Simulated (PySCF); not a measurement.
Electric field gradients and quadrupole coupling constants

Species: CoF(CO)4, C4CoFO4 (singlet state).
Geometry (PBE0-D3(BJ)/def2-SVP, Å), atoms numbered from 1 in this order:
```
atom  x, y, z in Å
Co1    0.015   -0.006    0.072
F2     0.004   -0.003    1.919
C3     0.032   -0.010   -1.704
O4     0.044   -0.012   -2.840
C5     1.835   -0.015    0.300
O6     2.925   -0.022    0.611
C7    -0.899    1.571    0.268
O8    -1.455    2.519    0.547
C9    -0.910   -1.576    0.274
O10   -1.465   -2.524    0.557
```

Field gradients from the PBE0/pcSseg-1 (pcSseg-2 on Co) density (PySCF, non-relativistic), principal values in atomic units, ordered |Vxx| ≤ |Vyy| ≤ |Vzz|:

| atom | Vxx | Vyy | Vzz |
| --- | --- | --- | --- |
| Co1 | -1.2856 | -1.3293 | 2.6149 |
| O4 | 0.1385 | 0.1433 | -0.2818 |
| O6 | 0.0880 | 0.2987 | -0.3867 |
| O8 | 0.0881 | 0.3009 | -0.3890 |
| O10 | 0.0878 | 0.3006 | -0.3883 |

Problem. Find the asymmetry η = (Vxx − Vyy)/Vzz and the couplings χ = eQV/h (234.96 MHz × Q in barn × V in au), with Q(59Co) = 0.42 b, Q(17O) = −0.0256 b.

Solution. 
| atom | environment | nucleus | η | χzz (MHz) | χxx (MHz) | χyy (MHz) |
| --- | --- | --- | --- | --- | --- | --- |
| Co1 | cobalt bonded to 4 C and F | 59Co | 0.02 | 258.1 | -126.9 | -131.2 |
| O4 | oxygen bonded to C | 17O | 0.02 | 1.695 | -0.833 | -0.862 |
| O6 | oxygen bonded to C | 17O | 0.54 | 2.326 | -0.529 | -1.796 |
| O8 | oxygen bonded to C | 17O | 0.55 | 2.340 | -0.530 | -1.810 |
| O10 | oxygen bonded to C | 17O | 0.55 | 2.336 | -0.528 | -1.808 |

The gradient is axial or nearly so (η below 0.05) at Co1 and O4. 

Problem. What is Vzz at O4 in SI units (1 au = 9.71736 × 10²¹ V/m²)?

Solution. -0.2818 au = -2.739 × 10²¹ V/m².

Problem. And the gradient at the other heavy atoms, for which no coupling is worked out here?

Solution. 
| atom | environment | Vzz (au) | η |
| --- | --- | --- | --- |
| F2 | fluorine bonded to Co | 2.161 | 0.00 |
| C3 | carbon bonded to Co and O | -0.797 | 0.00 |
| C5 | carbon bonded to Co and O | -0.823 | 0.12 |
| C7 | carbon bonded to Co and O | -0.824 | 0.12 |
| C9 | carbon bonded to Co and O | -0.824 | 0.12 |

Isolated species at its PBE0-D3(BJ)/def2-SVP geometry, gas phase. The basis is small and wasn't made for field gradients, so the couplings can be 20 % off. Field gradients at transition-metal nuclei can change strongly with the functional.

The PBE0/pcSseg-1 Co:pcSseg-2 NMR shielding run behind this (10 atoms in its input) took 69 s of wall time on one thread of Arm Neoverse V1, with a peak memory of 1.2 GiB. The host was shared with other jobs, which can slow a run.
